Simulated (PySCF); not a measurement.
## Electron correlation in Po (polonium, neutral)

[Xe] 4f14 5d10 6s1 6p5, high-spin 3P determinant (an excited configuration). Computed with PySCF 2.14 in def2-TZVPPD with the def2 core potential (60 electrons) (7s6p4d2f, 59 functions), with a scalar-relativistic core potential. Frozen: 5s2 5p6 5d10; 6 electrons correlated.

| level | correlation energy (mhartree) |
| --- | --- |
| CCSD | -198.75 |
| (T) | -254.21 |
| CCSD(T) | -452.96 |

Diagnostics: T1 = 0.063, D1 = 0.1276, largest double amplitude 1.896.

Spin-orbit coupling, absent here, splits the open shell strongly. T1 exceeds 0.03, a sign that the reference determinant is poor. A double-excitation amplitude exceeds 0.15, a sign of near-degeneracy.

Cost of the coupled-cluster step: of the order of 17 core-seconds, for 6 correlated electrons.
